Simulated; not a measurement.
Task: Predict a relaxed structure of cis-V(H2O)2(ox)2 (C4H4O10V), charge 0, doublet, at PBE-D4/def2-SVP.

Result: 
```xyz
19

C     0.1656    0.4619   -2.7244
C     0.3105   -1.0998   -2.5570
C    -0.8463    1.4433    2.2462
C    -2.1213    0.7687    1.6082
O     2.1839    0.1978    0.1521
O     0.3046   -1.7677    1.2778
O     0.0929    1.0162   -1.4973
O     0.1465    1.0389   -3.7791
O     0.4467   -1.8643   -3.4759
O     0.2495   -1.4149   -1.2522
O     0.2393    1.1097    1.5287
O    -0.8757    2.1477    3.2211
O    -3.2459    0.9124    2.0083
O    -1.7235    0.0020    0.5719
V     0.0357   -0.0265    0.0223
H     2.2388    0.7182    0.9855
H     2.4667    0.8223   -0.5486
H     0.5069   -2.4392    0.5878
H    -0.5749   -2.0269    1.6246
```
Point group C2 (tolerance 0.1 Å). The metal has 6 neighbours: O 2.16 Å, O 2.16 Å, O 1.84 Å, O 1.90 Å, O 1.90 Å, O 1.84 Å. This is one stationary point.

Timing: the PBE-D4/def2-SVP relaxation behind this (19 atoms in its input) took 18 s of wall time on one NVIDIA H100 GPU, with 2 threads of AMD EPYC 7R13. The host and GPU were shared, so the time is rough. The program was a development build.
